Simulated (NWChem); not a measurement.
Al$_{2}$H$_{2}$O$_{2}$F$_{4}$; SMILES of its parts [F][Al]([F])[OH].[F][Al]([F])[OH]

```xyz
10

Al     0.0000     1.4024     0.0000
Al     0.0000    -1.4024     0.0000
O     -0.1187     0.0000     1.2031
H     -0.5801     0.0000     2.0576
F      1.4329     2.2596     0.0640
F     -1.4329     2.2596    -0.0640
O      0.1187     0.0000    -1.2031
H      0.5801     0.0000    -2.0576
F      1.4329    -2.2596     0.0640
F     -1.4329    -2.2596    -0.0640
```
Atoms are numbered in this order, from 1.

Computed with NWChem. Medium grid unless said otherwise, to which SCAN and Minnesota functionals are sensitive. Coordinates come from a PBE-D3(BJ)/def2-SVP optimisation.

**Question.** Order these by “highest occupied level (eV)”, lowest first: B97-2/def2-SVP; PW6B95/def2-SVP; RPBE/def2-SVP; TPSSh/def2-SVP; M06-2X/def2-SVP.

**Answer.** M06-2X/def2-SVP (-12.77), PW6B95/def2-SVP (-10.92), B97-2/def2-SVP (-10.41), TPSSh/def2-SVP (-9.58), RPBE/def2-SVP (-8.51)
